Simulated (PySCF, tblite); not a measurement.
Isomers of C4H14Si3, one GFN2-xTB conformer each. Single-point energies are computed at PBE0/pcSseg-1 (PySCF, gas phase, no added dispersion term), electronic only.

Question: Rank them by PBE0/pcSseg-1 energy, lowest first (kcal/mol).
A. `C=C(C)C([SiH3])([SiH3])[SiH3]`
B. `[CH3:1][SiH2:2][CH2:3][C@@H:4]1[CH2:5][SiH2:6][SiH2:7]1` with C1–Si2–C3–C4 -53°, Si2–C3–C4–C5 -62°, C3–C4–C5–Si6 -142°, C4–C5–Si6–Si7 13°, C5–Si6–Si7–C4 -11°, C3–C4–Si7–Si6 137°
C. `[CH3:1][C:2]1([CH3:3])[CH2:4][Si@@H:5]([SiH3:6])[SiH2:7]1` with C1–C2–C4–Si5 -144°, C2–C4–Si5–Si6 -103°, C4–Si5–Si7–C2 -14°, C1–C2–Si7–Si5 137°
D. `[SiH3:1][Si@H:2]1[CH2:3][CH2:4][CH2:5][CH2:6][SiH2:7]1` with Si1–Si2–C3–C4 74°, Si2–C3–C4–C5 69°, C3–C4–C5–C6 -77°, C4–C5–C6–Si7 69°
E. `[SiH3:1][CH:2]1[CH2:3][SiH2:4][CH2:5][SiH2:6][CH2:7]1` with Si1–C2–C3–Si4 -170°, C2–C3–Si4–C5 -54°, C3–Si4–C5–Si6 43°, Si4–C5–Si6–C7 -44°
F. `[SiH3:1][CH2:2][C@H:3]1[CH2:4][SiH2:5][CH2:6][SiH2:7]1` with Si1–C2–C3–C4 168°, C2–C3–C4–Si5 170°, C3–C4–Si5–C6 -33°, C4–Si5–C6–Si7 9°, Si5–C6–Si7–C3 11°
G. `[CH3:1][Si@:2]1([SiH3:3])[CH2:4][CH2:5][CH2:6][SiH2:7]1` with C1–Si2–C4–C5 -147°, Si2–C4–C5–C6 55°, C4–C5–C6–Si7 -52°, C5–C6–Si7–Si2 24°

Answer: G (0.0), E (2.1), D (5.6), F (6.4), B (21.0), C (23.7), A (36.8).

As drawn, the lowest has an Si–Si bond, which the highest lacks; the highest has a C=C bond outside aromatic rings, which the lowest lacks. Neighbours under 2.5 kcal/mol apart (C[Si@]1([SiH3])CCC[SiH2]1 and [SiH3]C1C[SiH2]C[SiH2]C1; [SiH3][Si@H]1CCCC[SiH2]1 and [SiH3]C[C@H]1C[SiH2]C[SiH2]1) can change places with a better method, another conformer or zero-point energy. GFN2-xTB itself gives, in the same order: 14.1, 0.0, 7.8, 3.6, 23.1, 20.2, 14.9. GFN2-xTB puts [SiH3]C1C[SiH2]C[SiH2]C1 lowest instead; measured from each level's own lowest isomer, the values differ by up to 21.9 kcal/mol (C=C(C)C([SiH3])([SiH3])[SiH3]: 14.9 against 36.8).

Question: Which frontier levels, dipoles and rotational constants go with these structures?

Answer: 
```
                       SMILES  HOMO (eV, PBE0/pcSseg-1)  LUMO (eV)  dipole (D)       A, B, C (MHz)
    C[Si@]1([SiH3])CCC[SiH2]1                     -7.46      -0.35        1.06  1830, 964.4, 916.6
     [SiH3]C1C[SiH2]C[SiH2]C1                     -7.26       0.50        0.50  2162, 963.1, 708.5
     [SiH3][Si@H]1CCCC[SiH2]1                     -7.67      -0.33        1.07   1860, 1037, 854.1
 [SiH3]C[C@H]1C[SiH2]C[SiH2]1                     -8.03       0.40        0.59  2944, 767.4, 648.9
C[SiH2]C[C@@H]1C[SiH2][SiH2]1                     -7.19      -0.02        0.44  2756, 690.6, 630.9
CC1(C)C[Si@@H]([SiH3])[SiH2]1                     -7.26      -0.66        0.58  2380, 879.8, 815.4
C=C(C)C([SiH3])([SiH3])[SiH3]                     -7.06      -0.05        0.76    1362, 1269, 1150
```

Question: What happens when harmonic zero-point energies from GFN2-xTB frequencies are added?

Answer: 
```csv
SMILES,ZPE (kcal/mol),electronic (kcal/mol),with ZPE (kcal/mol)
C[Si@]1([SiH3])CCC[SiH2]1,100.6,0.0,0.5
[SiH3]C1C[SiH2]C[SiH2]C1,98.0,2.1,0.0
[SiH3][Si@H]1CCCC[SiH2]1,100.3,5.6,5.7
[SiH3]C[C@H]1C[SiH2]C[SiH2]1,97.7,6.4,4.0
C[SiH2]C[C@@H]1C[SiH2][SiH2]1,98.5,21.0,19.4
CC1(C)C[Si@@H]([SiH3])[SiH2]1,99.0,23.7,22.6
C=C(C)C([SiH3])([SiH3])[SiH3],93.3,36.8,29.9
```

The zero-point energies span 7.3 kcal/mol. [SiH3]C1C[SiH2]C[SiH2]C1 becomes the lowest.

Wall times with 21 atoms in the input: PBE0/pcSseg-1 NMR shielding in PySCF (7 runs), 65 to 81 s each. They ran on one thread of Arm Neoverse N1. The hosts were shared with other jobs.
